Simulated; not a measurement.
The numbers below are computed, except where a source is named.
Cm III, configuration [Xe] 4f14 5d10 5f8 6s1 6p6 6d1 (not the ground configuration).

Code: a radial shooting solver on a logarithmic mesh with Libxc functionals. Model: Dirac Kohn-Sham, LDA (Slater exchange, Perdew-Wang correlation), spin-unpolarised, spherical densities, finite nucleus; open shells fill j = l - 1/2 first; Fermi nuclear charge, rms radius 5.8153 fm.

Energy parts (eV):
| part | energy |
|---|---|
| total | -852303.37 |
| kinetic | 1067269.73 |
| electron-nucleus | -2220559.52 |
| Hartree | 314655.75 |
| exchange-correlation | -13669.33 |

Orbitals (lengths in bohr, moments of r in powers of bohr; r(max) is where P^2 peaks; r(90%) holds 90 % of the orbital's charge):
orbital  occ.  eigenvalue (eV)  r(90%)      <r>    r(max)       <r^4>
1s1/2       2        -128282.5  0.0238  0.01282  0.007518   1.564e-07
2s1/2       2        -24369.36  0.0840  0.05293   0.04549  0.00002073
2p1/2       2        -23571.41  0.0725  0.04256   0.03202  0.00001165
2p3/2       4        -18837.15  0.0868  0.05334   0.04149  0.00002370
3s1/2       2        -6246.830   0.204   0.1381    0.1287   0.0007360
3p1/2       2        -5874.931   0.196   0.1293    0.1187   0.0006171
3p3/2       4        -4772.098   0.223   0.1486    0.1374    0.001034
3d3/2       4        -4177.681   0.199   0.1278    0.1052   0.0006464
3d5/2       6        -3959.252   0.206   0.1334    0.1101   0.0007472
4s1/2       2        -1641.537   0.428   0.2989    0.2857     0.01463
4p1/2       2        -1470.293   0.430   0.2962    0.2810     0.01468
4p3/2       4        -1176.359   0.482   0.3340    0.3169     0.02334
4d3/2       4        -902.5639   0.487   0.3288    0.3039     0.02385
4d5/2       6        -849.2811   0.502   0.3399    0.3140     0.02702
4f5/2       6        -488.3524   0.502   0.3251    0.2640     0.02671
4f7/2       8        -473.9650   0.509   0.3304    0.2684     0.02836
5s1/2       2        -383.8290   0.866   0.6140    0.5863      0.2491
5p1/2       2        -314.7564   0.903   0.6350    0.6001      0.2925
5p3/2       4        -241.1893    1.02   0.7155    0.6733      0.4717
5d3/2       4        -139.5413    1.15   0.7910    0.7196      0.7615
5d5/2       6        -128.5932    1.19   0.8191    0.7432      0.8777
6s1/2       1         -69.3189    1.92    1.351     1.237       5.976
6p1/2       2         -48.8921    2.16    1.502     1.342       9.551
6p3/2       4         -36.9891    2.53    1.749     1.546       17.71
5f5/2       6         -20.7071    1.96    1.220    0.9165       7.110
5f7/2       2         -19.3382    2.03    1.258    0.9353       8.251
7s1/2       0         -16.0583    4.68    3.289     2.976       207.1
6d3/2       1         -15.2395    3.81    2.536     2.089       89.21
6d5/2       0         -14.4174    3.98    2.652     2.190       106.0
7p1/2       0         -11.7624    5.54    3.873     3.485       404.5
7p3/2       0         -10.1004    6.24    4.380     3.988       654.2

The highest occupied level is 6d3/2 at -15.240 eV. The configuration is held as typed, so some empty levels lie below it. The electron density at the nucleus is 8.63e+06 e/bohr^3.

Cost: the run behind this took 0.3 s on one thread of Arm Neoverse N1. The host was shared, so the time is rough.
